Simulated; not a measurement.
Pb4+, 78 electrons, occupied as [Xe] 4f14 5d10.

Method: non-relativistic Kohn-Sham, LDA (Slater exchange, Perdew-Wang correlation), spin-polarised, spherical densities, point nucleus; relativity is left out, which matters for an element this heavy; computed with a radial shooting solver on a logarithmic mesh with Libxc functionals.

Energy parts (eV):
| part | energy |
|---|---|
| total | -531050.19 |
| kinetic | 530881.39 |
| electron-nucleus | -1260942.88 |
| Hartree | 208613.88 |
| exchange-correlation | -9602.59 |

Orbitals (lengths in bohr, moments of r in powers of bohr; <r^-3> diverges for s and p1/2; r(90%) holds 90 % of the orbital's charge):
orbital  occ.  eigenvalue (eV)  <r^-3>  r(90%)  <1/r>      <r^2>
1s          2        -78982.21       -  0.0328  81.40  0.0004556
2s          2        -13341.71       -   0.119  19.20   0.007064
2p          6        -12852.87   19600   0.106  19.24   0.005203
3s          2        -3210.438       -   0.285  7.465    0.04346
3p          6        -2977.065    4309   0.276  7.425    0.03990
3d         10        -2540.030   772.3   0.250  7.363    0.03058
4s          2        -740.3165       -   0.610  3.290     0.2054
4p          6        -637.9245    1039   0.621  3.206     0.2094
4d         10        -448.5112   166.3   0.644  3.033     0.2169
4f         14        -191.6942   38.06   0.702  2.722     0.2351
5s          2        -153.7347       -    1.35  1.410      1.005
5p          6        -119.2424   195.7    1.46  1.304      1.161
5d         10         -63.2349   21.41    1.86  1.045      1.784

The highest occupied level is 5d at -63.235 eV. Summed over all electrons, <r^2> = 34.62 bohr^2, which gives a Langevin (diamagnetic) susceptibility term of -27.4 x 10^-6 cm^3/mol. Virial ratio -V/T = 2.00032. The electron density at the nucleus is 3.956e+05 e/bohr^3.

Cost: the calculation behind this took 0.18 s of wall time on one thread (processor not recorded).
